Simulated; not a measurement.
Reactions of `BN(C)C=C`.

Isolated molecules relaxed with PBE0-D4/def2-TZVP; ΔE leaves out vibrations. CCSD(T)/CBS adds triple-zeta CCSD(T) − MP2 to the extrapolated MP2 energy (def2 sets, frozen cores). This one scheme is used for every species. Functionals use def2-TZVPP. For Br, Ge outer-core shells are correlated without core-valence functions, which leaves a few kJ/mol of doubt a bond. Scalar relativity is left out up to krypton. One conformer a species, not always the lowest. Close contacts that the SMILES don't draw, and that count in the energies: O···B 1.75 Å in `BC(C)=O`.

```
                                                           reaction  CCSD(T)/CBS(def2) (eV)
                                  `BN(C)C=C` + H₂S → `BS` + `C=CNC`                       ?
      `BN(C)C=C` + `F[SiH2]N[SiH3]` → `BN([SiH3])[SiH2]F` + `C=CNC`                       ?
                            `BN(C)C=C` + `BNC` → `BNB` + `C=CN(C)C`                    0.46
`BN(C)C=C` + `C[Si](N)(O)[SiH3]` → `B[Si](C)(N)O` + `C=CN(C)[SiH3]`                       ?
      `BN(C)C=C` + `O[Si](Cl)(Cl)Cl` → `C=CO[Si](Cl)(Cl)Cl` + `BNC`                    0.42
           `BN(C)C=C` + `[OH][AlH][SH]` → `C[S][AlH][OH]` + `BNC=C`                   -0.01
                            `BN(C)C=C` + `COCO` → `C=COCOC` + `BNC`                    0.28
    `BN(C)C=C` + `[CH3][GeH2][Br]` → `[BH2][GeH2][Br]` + `C=CN(C)C`                    2.33
                      `BN(C)C=C` + `BC(C)=O` → `BBC(C)=O` + `C=CNC`                    1.72
              `BN(C)C=C` + `C[SiH](S)Cl` → `BS[SiH](C)Cl` + `C=CNC`                    0.72
```

Question: Fill in the missing values. (Best estimate.)

Answer: the program gave: `BN(C)C=C` + H₂S → `BS` + `C=CNC`: +0.66 eV; `BN(C)C=C` + `F[SiH2]N[SiH3]` → `BN([SiH3])[SiH2]F` + `C=CNC`: +0.45 eV; `BN(C)C=C` + `C[Si](N)(O)[SiH3]` → `B[Si](C)(N)O` + `C=CN(C)[SiH3]`: +1.34 eV.

Largest T1 diagnostic: 0.019, for `BBC(C)=O`.

Wall-clock times of runs on species here (3 to 14 atoms): PBE0-D4/def2-TZVPP single point (25 runs), 0.25 to 9.5 s each on 2 to 4 threads, plus one NVIDIA H100 GPU for 3 of the runs; PBE0-D4/def2-TZVP vibrational analysis (20 runs), 2.9 s to 3.8 min each on 2 to 4 threads, plus one NVIDIA H100 GPU for one of the runs. They ran on various AMD EPYC, Arm Neoverse and Intel Xeon processors (where recorded). Some hosts and some GPUs were shared, so the times are rough. The program was a development build.
